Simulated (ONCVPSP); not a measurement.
# PBE ONCV dataset for S, scalar-relativistic all-electron reference.

The input file (ONCVPSP 4.0.1):

```
# ATOM AND REFERENCE CONFIGURATION
# atsym  z   nc   nv     iexc    psfile
  S 16.00    3    2        4      upf
#
#   n    l    f
    1    0    2.00
    2    0    2.00
    2    1    6.00
    3    0    2.00
    3    1    4.00
#
# PSEUDOPOTENTIAL AND OPTIMIZATION
# lmax
    1
#
#   l,   rc,      ep,       ncon, nbas, qcut
    0    1.35    0.00    3    7    5.10
    1    1.35    0.00    4    7    5.30
#
# LOCAL POTENTIAL
# lloc, lpopt,  rc(5),   dvloc0
    0    5    1.35    0.00
#
# VANDERBILT-KLEINMAN-BYLANDER PROJECTORs
# l, nproj, debl
    0    0    2.30
    1    2    3.70
#
# MODEL CORE CHARGE
# icmod, fcfact, rcfact
    4    0.45    0.00
#
# LOG DERIVATIVE ANALYSIS
# epsh1, epsh2, depsh
   -2.00    5.00    0.02
#
# OUTPUT GRID
# rlmax, drl
    6.00    0.01
#
# TEST CONFIGURATIONS
# ncnf
    4
# nvcnf
#   n    l    f
    2
    3    0    2.00
    3    1    3.00
#
    2
    3    0    2.00
    3    1    2.00
#
    2
    3    0    2.00
    3    1    1.00
#
    2
    3    0    2.00
    3    1    3.50
#
```

Command:

```bash
oncvpsp.x < S.dat > S.out
```

Resulting log (shortened: citation, most of the input echo, consistency checks and plot data are left out):

```
ONCVPSP  (Optimized Norm-Conservinng Vanderbilt PSeudopotential)
scalar-relativistic version 4.0.1

#   n    l    f        energy (Ha)
    1    0    2.00    -8.8416530E+01
    2    0    2.00    -7.7801439E+00
    2    1    6.00    -5.7514782E+00
    3    0    2.00    -6.3416348E-01
    3    1    4.00    -2.5756665E-01

Reference configufation results
  iterations    24
  all-electron total energy (Ha)   -3.99045897D+02

Begin loop to  construct optimized pseudo wave functions
and semi-local pseudopoentials for all angular momenta

Calculating optimized projector #   1

 for l=   0

    Fraction of norm inside rc  0.325470
    Optimizing pswf for qcut=   5.10 a_B^-1,  ecut=  12.99 Ha
    Residual kinetic energy error=  6.52D-04 Ha

    Energy error per electron        Cutoff
         Ha          eV             Ha
         0.01000     0.27211        8.75
         0.00100     0.02721       12.29
         0.00010     0.00272       39.23
         0.00001     0.00027       77.39

   Wellstate for l =  1  n =  5
     eigenvalue =   3.4424
     asymptotic potential =   3.9424
     half-point radius =  2.9366

Calculating optimized projector #   1

 for l=   1

    Fraction of norm inside rc  0.210413
    Optimizing pswf for qcut=   5.31 a_B^-1,  ecut=  14.12 Ha
    Residual kinetic energy error=  1.25D-04 Ha

    Energy error per electron        Cutoff
         Ha          eV             Ha
         0.01000     0.27211        4.01
         0.00100     0.02721        6.04
         0.00010     0.00272       14.74
         0.00001     0.00027       62.54

Calculating optimized projector #   2

 for l=   1

    Fraction of norm inside rc  0.102159
    Optimizing pswf for qcut=   5.31 a_B^-1,  ecut=  14.12 Ha
    Residual kinetic energy error=  6.44D-03 Ha

    Energy error per electron        Cutoff
         Ha          eV             Ha
         0.01000     0.27211        9.08
         0.00100     0.02721       91.95
         0.00010     0.00272      112.27
         0.00001     0.00027      147.23

Construct Vanderbilt / Kleinmman-Bylander projectors

B matrix Hermiticity error, ll=   1
   1   2   -1.9342E-04

  Orthonormal projector coefficients  1.1653E+01 -3.2051E+00

Model core correction analysis
  based on d2Exc/dn_idn_j

d2excae - all-electron derivatives

   -3.565429D-02   -2.889825D-02
   -2.889905D-02   -2.683391D-02

d2excps - pseudofunction derivatives with no core correction

   -3.763736D-02   -3.028862D-02
   -3.029011D-02   -2.768280D-02

rms 2nd derivative error    1.459570E-03

rmatch, rhocmatch    0.9246    1.9244

Coarse scan for minimum error
  matrix elements: rms 2nd-derivative errors (mHa)
  column index : amplitude prefactor to rhocmatch
  row index : scale prefactor to rmatch

         1.500  2.000  2.500  3.000  3.500  4.000  4.500  5.000  5.500  6.000

  1.0    1.171  1.163  1.181  1.209  1.240  1.269  1.296  1.320  1.340  1.357
  1.1    0.959  0.909  0.902  0.913  0.932  0.953  0.973  0.991  1.006  1.019
  1.2    0.714  0.612  0.568  0.551  0.546  0.547  0.548  0.550  0.550  0.548
  1.3    0.437  0.279  0.191  0.140  0.111  0.097  0.095  0.102  0.117  0.138
  1.4    0.139  0.140  0.284  0.397  0.489  0.571  0.647  0.719  0.790  0.860
  1.5    0.249  0.556  0.785  0.969  1.127  1.269  1.402  1.529  1.652  1.771
  1.6    0.635  1.040  1.356  1.621  1.855  2.069  2.269  2.458  2.640  2.814
  1.7    1.069  1.579  1.993  2.349  2.666  2.958  3.230  3.487  3.731  3.965
  1.8    1.546  2.171  2.690  3.142  3.549  3.922  4.269  4.595  4.903  5.196
  1.9    2.063  2.810  3.439  3.992  4.489  4.945  5.366  5.760  6.130  6.480

Nelder-Mead iteration
 converged in  32 steps
amplitude prefactor, scale prefactor
    2.0449    1.3658

Optimized Teter model core charge

d2excps - pseudofunction derivatives with core correction

   -3.555638D-02   -2.897761D-02
   -2.897889D-02   -2.688288D-02

rms 2nd derivative error    7.851178E-05

Pseudoatom total energy  -10.107011

Diagnostic tests using Vanderbilt-Kleinman-Bylander pseudopotentials
  1 or more projectors used as specified by nproj input data

   l    rcore       rmatch      e in        delta e   norm test  slope test

   0   1.3559560   1.3971258  -0.6341635   0.0000081   1.0000085   0.9989638

   1   1.3559560   1.3971258  -0.2575667  -0.0000064   1.0000213   1.0001018
   1   1.3559560   1.3971258   3.4424334   0.0000022   1.0002025   1.0002025

 Testing for bound ghosts
   n   l    E NL Schr. Eq   E Basis Diag.   E Cutoff

   2   1       -0.257573       -0.219789    119.75

 Testing for highly-localized positive-energy ghosts
       l    <radius>/rc     E Basis Diag.   E Cutoff

Test configuration 0

   n   l     f        eae           eps        diff
   1   0  2.0000  -88.41652986
   2   0  2.0000   -7.78014389
   2   1  6.0000   -5.75147815
   3   0  2.0000   -0.63416348   -0.63415535    8.12D-06
   3   1  4.0000   -0.25756665   -0.25757303   -6.38D-06

    Total energies and differences
      AE_ref= -3.99045897D+02  AE_tst= -3.99045897D+02  dif=  0.00D+00
      PS_ref= -1.01070114D+01  PS_tst= -1.01070114D+01  dif=  1.07D-14
      PSP excitation error= -1.07D-14

Test configuration 1

   n   l     f        eae           eps        diff
   1   0  2.0000  -88.85691563
   2   0  2.0000   -8.21160838
   2   1  6.0000   -6.18387562
   3   0  2.0000   -1.01539259   -1.01524772    1.45D-04
   3   1  3.0000   -0.61723853   -0.61710495    1.34D-04

    Total energies and differences
      AE_ref= -3.99045897D+02  AE_tst= -3.98613400D+02  dif=  4.32D-01
      PS_ref= -1.01070114D+01  PS_tst= -9.67452613D+00  dif=  4.32D-01
      PSP excitation error=  1.18D-05

Test configuration 2

   n   l     f        eae           eps        diff
   1   0  2.0000  -89.38912480
   2   0  2.0000   -8.72563029
   2   1  6.0000   -6.69971000
   3   0  2.0000   -1.44776377   -1.44718317    5.81D-04
   3   1  2.0000   -1.02822291   -1.02755746    6.65D-04

    Total energies and differences
      AE_ref= -3.99045897D+02  AE_tst= -3.97794495D+02  dif=  1.25D+00
      PS_ref= -1.01070114D+01  PS_tst= -8.85592272D+00  dif=  1.25D+00
      PSP excitation error=  3.13D-04

Test configuration 3

   n   l     f        eae           eps        diff
   1   0  2.0000  -90.00433218
   2   0  2.0000   -9.31180095
   2   1  6.0000   -7.28871568
   3   0  2.0000   -1.91986780   -1.91828730    1.58D-03
   3   1  1.0000   -1.48007002   -1.47811269    1.96D-03

    Total energies and differences
      AE_ref= -3.99045897D+02  AE_tst= -3.96543479D+02  dif=  2.50D+00
      PS_ref= -1.01070114D+01  PS_tst= -7.60605812D+00  dif=  2.50D+00
      PSP excitation error=  1.46D-03

Test configuration 4

   n   l     f        eae           eps        diff
   1   0  2.0000  -88.62439877
   2   0  2.0000   -7.98459843
   2   1  6.0000   -5.95629888
   3   0  2.0000   -0.81739696   -0.81734549    5.15D-05
   3   1  3.5000   -0.43009956   -0.43006725    3.23D-05

    Total energies and differences
      AE_ref= -3.99045897D+02  AE_tst= -3.98874653D+02  dif=  1.71D-01
      PS_ref= -1.01070114D+01  PS_tst= -9.93575928D+00  dif=  1.71D-01
      PSP excitation error= -8.34D-06
```

The run took about 3.4 s on one core of a shared server CPU.
